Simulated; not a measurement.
Reaction (ligand exchange at the Al–C bond): `F[C@H]1C[C@@H]1[AlH2]` + CH₃OH → `C[O][AlH2]` + `FC1CC1`

Calculated with an electronic-structure code (gas phase, PBE0-D4/def2-TZVP geometries, no zero-point term in ΔE). CCSD(T)/CBS is the MP2 limit (def2-TZVPP, def2-QZVPP) plus CCSD(T) − MP2 in def2-TZVPP, frozen cores. This one scheme is used for every species. DFT in def2-TZVPP. HSE06 is defined as in plane-wave codes.

```
        level  ΔE (kcal/mol)  difference from CCSD(T)/CBS
      BLYP-D4          -32.8                         -1.2
      ωB97X-V          -32.3                         -0.7
      ωB97M-V          -32.1                         -0.5
       revPBE          -30.2                          1.4
       r2SCAN          -32.5                         -0.9
         PBE0          -30.9                          0.7
      r2SCANh          -32.5                         -0.9
        HSE06          -30.8                          0.8
 MP2/def2-SVP          -33.3                         -1.7
CCSD/def2-SVP          -33.4                         -1.8
  CCSD(T)/CBS          -31.6                            0
```

Problem. What do rigid-rotor, harmonic-oscillator terms from PBE0-D4/def2-TZVP frequencies (298.15 K, 1 bar) make of the CCSD(T)/CBS value? (An estimate is asked.)

Solution. Computed: ΔZPE = +0.6 kcal/mol, ΔH = -31.3 kcal/mol, ΔS = -2 J/(mol·K), ΔG = -31.1 kcal/mol.

Largest T1 diagnostic among the species: 0.012.

From BLYP to BHLYP (50 % exact exchange), in def2-TZVPP and without D4, ΔE moves by −1.0 kcal/mol. At CCSD(T), def2-SVP lies −1.4 kcal/mol from the extrapolated value and def2-TZVPP −0.5 kcal/mol. Leaving LDA and LC-ωPBE aside and taking each functional with its dispersion term where it has one, the values, not all of them listed here, spread over 4.4 kcal/mol, from CAM-B3LYP-D4 to revPBE-D4.

CCSD(T)/CBS has its own doubt, a few kJ/mol and more with outer-core shells, so smaller differences from it don't rank the levels.

Wall times of runs on species here (6 to 11 atoms): CCSD(T)/def2-SVP single point (4 runs), 0.55 to 2.5 s each on 2 to 4 threads; LC-wPBE/def2-TZVPP single point (2 runs), 0.9 to 1.8 s each on 4 threads; CAM-B3LYP-D4/def2-TZVPP single point (4 runs), 1 to 3 s each on 2 to 4 threads; wB97X-V/def2-TZVPP single point (4 runs), 2.7 to 7 s each on 2 to 4 threads; MP2/def2-QZVPP single point (3 runs), 4.7 to 21 s each on 2 to 4 threads; CCSD(T)/def2-QZVPP single point, 87 s on 2 threads. The processor was Arm Neoverse V2 (where recorded). Some hosts were shared with other jobs. The program was a development build.
